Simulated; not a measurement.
`F[SiH2]O[SiH3]` + `C#CO` → `C#CO[SiH2]F` + `O[SiH3]` at 500 K and 1 bar (ligand exchange at the Si–O bond).

Program: an electronic-structure code. Geometries: PBE0-D4/def2-TZVP. ΔE: electronic, gas phase. CBS: MP2 limit from def2 TZ/QZ plus the TZ coupled-cluster correction, frozen cores. This one scheme is used for every species. One conformer a species, not always the lowest.

```json
{"species": "`F[SiH2]O[SiH3]`", "CCSD(T)/CBS energy (Eh)": "-756.28164", "H − E (kJ/mol)": "174.7", "S (J/(mol·K))": "408.2"}
{"species": "`C#CO`", "CCSD(T)/CBS energy (Eh)": "-152.38380", "H − E (kJ/mol)": "108.9", "S (J/(mol·K))": "279.1"}
{"species": "`C#CO[SiH2]F`", "CCSD(T)/CBS energy (Eh)": "-541.96553", "H − E (kJ/mol)": "154.9", "S (J/(mol·K))": "386.5"}
{"species": "`O[SiH3]`", "CCSD(T)/CBS energy (Eh)": "-366.69042", "H − E (kJ/mol)": "127.4", "S (J/(mol·K))": "292.9"}
```

H − E and S are ideal-gas, rigid-rotor, harmonic terms from PBE0-D4/def2-TZVP, for one conformer and one mirror image of each species. 1 Eh = 2625.50 kJ/mol, R = 8.31446 J/(mol·K).

Q: By hand: ΔE, ΔH, ΔS and ΔG.

A: ΔE = (-541.96553) + (-366.69042) − (-756.28164) − (-152.38380) = 0.00949 Eh = 24.9 kJ/mol. Δ(H − E) = 154.9 + 127.4 − 174.7 − 108.9 = -1.3, so ΔH = 23.6 kJ/mol. ΔS = 386.5 + 292.9 − 408.2 − 279.1 = -7.9 J/(mol·K). ΔG = 23.6 − 500 × (-7.9)/1000 = 27.6 kJ/mol.

Q: By hand: the equilibrium constant, and the temperature at which ΔG would vanish if ΔH and ΔS stayed fixed.

A: log₁₀ K = −ΔG/(RT ln 10) = -2.9. ΔH and −TΔS have one sign here, so there is no such temperature.

The number of gas molecules stays the same, so ΔS is small and ΔH decides. A doubt of 5 kJ/mol in ΔE shifts log₁₀ K by 0.5 here. Other conformers and mirror images would add mixing entropy, several J/(mol·K) or more a flexible species. Modes under 60 cm⁻¹, often nearly free rotors, make the harmonic entropy too high. These are equilibria of isolated gas molecules and say nothing of rates. Largest T1 diagnostic: 0.013 (customary marks: 0.02 for closed shells, 0.045 for open ones).

ΔS is within the doubt of such terms, so its sign, and with it that verdict, could turn.

Wall times of runs on species here (5 to 9 atoms): PBE0-D4/def2-TZVP relaxation (4 runs), 3.5 s to 2.6 min each; PBE0-D4/def2-TZVP vibrational analysis (4 runs), 10 s to 4.3 min each. They ran on 2 to 4 threads of Arm Neoverse V2 or Intel Xeon at 2.5 GHz (where recorded). Some hosts were shared, so the times are rough. The program was a development build.
